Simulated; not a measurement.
The numbers below are computed, except where a source is named.
Np+, configuration [Rn] 5f4 6d1 7s1.

Code: a radial shooting solver on a logarithmic mesh with Libxc functionals. Model: scalar-relativistic Kohn-Sham, TASK exchange with Perdew-Wang LDA correlation, spin-polarised, spherical densities, finite nucleus; open shells are filled with parallel spins first (spin-orbit coupling, left out, can overturn this in heavy ions); meta-GGA in the generalised Kohn-Sham scheme; Fermi nuclear charge, rms radius 5.7436 fm.

Energy parts (eV):
part                       energy
total                  -782307.02
kinetic                 922966.87
electron-nucleus      -1982461.87
Hartree                 290184.13
exchange-correlation    -12996.16

Orbitals (lengths in bohr, moments of r in powers of bohr; r(max) is where P^2 peaks):
| orbital | occ. | eigenvalue (eV) | r(max) | <r^4> | <1/r> |
|---|---|---|---|---|---|
| 1s up | 1 | -119178.0 | 0.007972 | 1.854e-07 | 125.0 |
| 1s down | 1 | -119178.0 | 0.007972 | 1.854e-07 | 125.0 |
| 2s up | 1 | -22429.24 | 0.04752 | 0.00002527 | 29.48 |
| 2s down | 1 | -22429.22 | 0.04752 | 0.00002527 | 29.48 |
| 2p up | 3 | -18577.81 | 0.04071 | 0.00002323 | 24.48 |
| 2p down | 3 | -18577.78 | 0.04071 | 0.00002323 | 24.48 |
| 3s up | 1 | -5706.812 | 0.1346 | 0.0008912 | 10.87 |
| 3s down | 1 | -5706.247 | 0.1346 | 0.0008911 | 10.87 |
| 3p up | 3 | -4637.528 | 0.1376 | 0.001071 | 9.460 |
| 3p down | 3 | -4636.933 | 0.1376 | 0.001071 | 9.461 |
| 3d up | 5 | -3719.211 | 0.1125 | 0.0008288 | 8.760 |
| 3d down | 5 | -3718.736 | 0.1125 | 0.0008286 | 8.761 |
| 4s up | 1 | -1478.596 | 0.2996 | 0.01794 | 4.746 |
| 4s down | 1 | -1478.235 | 0.2996 | 0.01795 | 4.745 |
| 4p up | 3 | -1127.863 | 0.3206 | 0.02502 | 4.167 |
| 4p down | 3 | -1127.569 | 0.3206 | 0.02502 | 4.166 |
| 4d up | 5 | -777.8544 | 0.3235 | 0.03138 | 3.763 |
| 4d down | 5 | -777.5157 | 0.3235 | 0.03135 | 3.762 |
| 4f up | 7 | -408.2569 | 0.2806 | 0.03562 | 3.418 |
| 4f down | 7 | -407.6739 | 0.2807 | 0.03549 | 3.418 |
| 5s up | 1 | -339.7250 | 0.6222 | 0.3247 | 2.142 |
| 5s down | 1 | -338.0512 | 0.6213 | 0.3218 | 2.149 |
| 5p up | 3 | -230.1896 | 0.6915 | 0.5375 | 1.846 |
| 5p down | 3 | -227.8194 | 0.6900 | 0.5314 | 1.854 |
| 5d up | 5 | -114.9951 | 0.7802 | 1.102 | 1.534 |
| 5d down | 5 | -111.7665 | 0.7770 | 1.091 | 1.543 |
| 5f up | 4 | -11.1698 | 1.014 | 12.46 | 0.9770 |
| 6s up | 1 | -60.0423 | 1.322 | 7.911 | 0.9199 |
| 6s down | 1 | -56.5448 | 1.327 | 8.118 | 0.9127 |
| 6p up | 3 | -32.8284 | 1.575 | 19.60 | 0.7320 |
| 6p down | 3 | -29.5870 | 1.584 | 18.70 | 0.7298 |
| 6d up | 1 | -8.3352 | 2.243 | 144.5 | 0.4568 |
| 7s up | 1 | -10.3864 | 3.260 | 297.9 | 0.3525 |

The highest occupied level is 6d up at -8.335 eV. The spin density at the nucleus is 213.8 e/bohr^3 (1s 2.2, 2s -1.4, 3s -13.6, 4s 14.8, 5s -58.4, 6s 29.7, 7s 240.5).

Empty levels of this run are not shown, since the potential may be unsettled where no density lies.

The calculation behind this needed 0.49 s on one thread (processor not recorded).
